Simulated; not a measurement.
Reactions of `CCCCCCC`.

Gas-phase electronic energies from the program, PBE0-D4/def2-TZVP geometries. CBS: MP2 limit from def2 TZ/QZ plus the TZ coupled-cluster correction, frozen cores. This one scheme is used for every species. Functionals use def2-TZVPP. Elements past krypton have def2 core potentials. For Br, Ta outer-core shells are correlated without core-valence functions, which leaves a few kJ/mol of doubt a bond. Scalar relativity is left out up to krypton. One conformer a species, not always the lowest.

```json
{"reaction": "`CCCCCCC` + HCl → `CCCCCCl` + `CC`", "CCSD(T)/CBS(def2) (eV)": "?"}
{"reaction": "`CCCCCCC` + `CCCO` → `CCC(O)CC` + `CCCCC`", "CCSD(T)/CBS(def2) (eV)": "?"}
{"reaction": "`CCCCCCC` + `CCCCCS` → `CCCCCSCCCCC` + `CC`", "CCSD(T)/CBS(def2) (eV)": "0.01"}
{"reaction": "`CCCCCCC` + NH₃ → `CCCCN` + `CCC`", "CCSD(T)/CBS(def2) (eV)": "?"}
{"reaction": "`CCCCCCC` + `N#CCC#N` → `CCCCCC(C#N)C#N` + `CC`", "CCSD(T)/CBS(def2) (eV)": "-0.14"}
{"reaction": "`CCCCCCC` + `CC=O` → `CCCC=O` + `CCCCC`", "CCSD(T)/CBS(def2) (eV)": "0.00"}
{"reaction": "`CCCCCCC` + `CCS` → `CCCSCC` + `CCCC`", "CCSD(T)/CBS(def2) (eV)": "-0.01"}
{"reaction": "`CCCCCCC` + `[NH2][ZnH]` → `C[CH2][Zn][NH2]` + `CCCCC`", "CCSD(T)/CBS(def2) (eV)": "-0.10"}
{"reaction": "`CCCCCCC` + `[NH]=[Ta]([NH2])([NH2])[NH2]` → `C[N]=[Ta]([NH2])([NH2])[NH2]` + `CCCCCC`", "CCSD(T)/CBS(def2) (eV)": "0.23"}
{"reaction": "`CCCCCCC` + `C=C(O)Br` → `C=C(Br)OC` + `CCCCCC`", "CCSD(T)/CBS(def2) (eV)": "0.45"}
```

(1) Fill in the missing values. (Best estimate.)

Largest T1 diagnostic: 0.018, for `[NH]=[Ta]([NH2])([NH2])[NH2]`.

Results:

(1) The program gave: `CCCCCCC` + HCl → `CCCCCCl` + `CC`: +0.15 eV; `CCCCCCC` + `CCCO` → `CCC(O)CC` + `CCCCC`: -0.15 eV; `CCCCCCC` + NH₃ → `CCCCN` + `CCC`: +0.40 eV.

Wall-clock times of runs on species here (2 to 33 atoms): PBE0-D4/def2-TZVPP single point (26 runs), 0.2 to 12 s each on 2 to 11 threads, plus one NVIDIA H100 GPU for 11 of the runs; PBE0-D4/def2-TZVP vibrational analysis (13 runs), 1.5 s to 3.1 min each on 2 to 4 threads, plus one NVIDIA H100 GPU for one of the runs. They ran on various AMD EPYC, Arm Neoverse and Intel Xeon processors (where recorded). Some hosts and some GPUs were shared, and the program was a development build.
